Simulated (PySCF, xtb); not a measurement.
C3H12OSi2, SMILES C([SiH2]C[SiH2]O)C.

xtb with GFN2-xTB at its own geometry gives an orbital gap of 5.86 eV and a dipole moment of 1.70 D.

Geometry: B3LYP-D3(BJ)/def2-SVP. This is a generated structure with no PubChem entry under its InChIKey; it may be hypothetical. One conformer was computed; it need not be the lowest.

What does PBE0/def2-TZVP run with PySCF give? (An estimate is asked for; the answer gives what the named calculation found.)

gap 8.41 eV (levels -8.20 and 0.21 eV), dipole 1.96 D.
